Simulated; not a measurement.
# From SiH3(CH3) to C4H12Si: predicting a member

Gas-phase molecules. On one C centre that keeps SiH3, n of the H ligands are replaced by CH3. The dipole moment y in D at wB97M-V/def2-TZVPP. Shapes: PBE0-D4/def2-TZVP. Programs: an electronic-structure code.

| molecule | n | y (D) |
| --- | --- | --- |
| SiH3(CH3) | 0 | 0.81 |
| C2H8Si | 1 | ? |
| C3H10Si | 2 | 0.88 |
| C4H12Si | 3 | 0.82 |

Question: Fit y = c + s·n to the known rows and predict C2H8Si.

Answer: 
1. Means of the 3 rows: n = 1.66667, y = 0.837.
2. Σ(Δn)² = 4.6667, Σ(Δn·Δy) = 0.036667, so the slope is 0.036667/4.6667 = 0.0078572.
3. Intercept: 0.837 − (0.0078572) × 1.66667 = 0.824. The largest residual of the fit is 0.041.
4. C2H8Si: 0.824 + (0.0078572) × 1 = 0.83 D.

The run gave 0.89 D, so the prediction is off by -0.06 D, more than the largest residual. The steps per swap are uneven (+0.08, -0.01, -0.06), so a line is a poor model. Dipoles add as vectors. Other levels give for C2H8Si: PBE-D4/def2-TZVPP 0.94; r2SCAN-D4/def2-TZVPP 0.94 D. The series isn't monotonic at this level.

Run times: 12 timed runs behind this (inputs of 8 to 17 atoms) needed 0.75 to 11 s of wall time each (median 3.1 s), on 2 to 4 threads of various AMD EPYC, Arm Neoverse and Intel Xeon processors (where recorded). Some hosts were shared, so the times are rough. The program was a development build.
